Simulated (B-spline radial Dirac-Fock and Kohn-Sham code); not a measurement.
# Internal conversion coefficients of Bk at 1060 keV

Z = 97 (berkelium), transition energy 1060 keV. The computed values come from a radial B-spline solver: a Dirac-Hartree-Slater potential of the neutral atom with a Latter tail (no hole, which puts coefficients of high multipoles low close above an edge), finite nucleus with surface currents. Subshells that would emit electrons below 1 keV are left out, and so is internal pair formation.

```csv
subshell,electron energy (keV),E1,E2,M2,M4,M5
K,928.44,0.00335,0.00965,0.0871,0.227,0.356
L1,1034.74,0.000504,0.00171,0.0174,0.0605,0.111
L2,1035.63,6.89e-05,0.000805,0.00299,0.0170,0.0375
L3,1040.57,2.66e-05,0.000116,0.000214,0.00670,0.0234
M1,1053.45,0.000118,0.000414,0.00429,0.0156,0.0294
M2,1053.86,1.84e-05,0.000220,0.000825,0.00483,0.0108
M3,1055.02,7.52e-06,3.38e-05,6.33e-05,0.00209,0.00743
M4,1055.65,7.35e-08,4.18e-07,9.93e-07,4.57e-05,0.000193
M5,1055.87,1.14e-07,2.43e-07,1.90e-07,7.26e-06,5.31e-05
N1,1058.25,3.28e-05,0.000116,0.00121,0.00445,0.00842
N2,1058.44,5.12e-06,6.17e-05,0.000232,0.00137,0.00308
N3,1058.75,2.10e-06,9.54e-06,1.79e-05,0.000599,0.00214
N4,1059.05,2.37e-08,1.36e-07,3.24e-07,1.50e-05,6.38e-05
N5,1059.10,3.67e-08,7.83e-08,6.10e-08,2.39e-06,1.76e-05
N6,1059.49,4.18e-11,1.12e-10,9.65e-11,6.36e-09,5.50e-08
N7,1059.51,1.08e-10,2.03e-10,1.58e-10,7.68e-10,6.09e-09
total,,0.00415,0.0132,0.115,0.342,0.593
```

Problem. For a pure E2 transition, what fraction of decays emits a photon?

Solution. 1/(1 + α) = 0.987 with the total α = 0.0132; the total includes the outer subshells that are not listed, and pair formation is not counted.
